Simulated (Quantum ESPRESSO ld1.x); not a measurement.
Values are calculated unless marked as measured or tabulated.
Task: The mean radii <r> (bohr) of the occupied orbitals of an atom or ion are listed with their occupations. Code: ld1.x of Quantum ESPRESSO 7.5. Model: scalar-relativistic Kohn-Sham, LDA (Slater exchange, VWN5 correlation), spin-polarised, spherical densities, point nucleus.

| orbital | occ. | <r> |
|---|---|---|
| 1s | 2 | 0.01387 |
| 2s | 2 | 0.05825 |
| 2p | 6 | 0.05414 |
| 3s | 2 | 0.1503 |
| 3p | 6 | 0.1543 |
| 3d | 10 | 0.1403 |
| 4s | 2 | 0.3259 |
| 4p | 6 | 0.3507 |
| 4d | 10 | 0.3641 |
| 4f | 14 | 0.3615 |
| 5s | 2 | 0.6778 |
| 5p | 6 | 0.7597 |
| 5d | 10 | 0.8791 |
| 6s | 2 | 1.349 |

Name the element and its charge. Open shells, if any, are filled with parallel spins first.

Result: Z = 91, protactinium, charge +11: Pa11+ in [Hg]. The 1s radius gives Z: for a bare nucleus <r> = (2 gamma + 1)/(2Z) with gamma = sqrt(1 - (Z/c)^2), 0.01371 bohr for Z = 91, and screening makes it slightly larger (0.01387 here). The occupations add up to 80, and the charge is Z minus that.

The run behind this needed 0.93 s on one thread (processor not recorded).
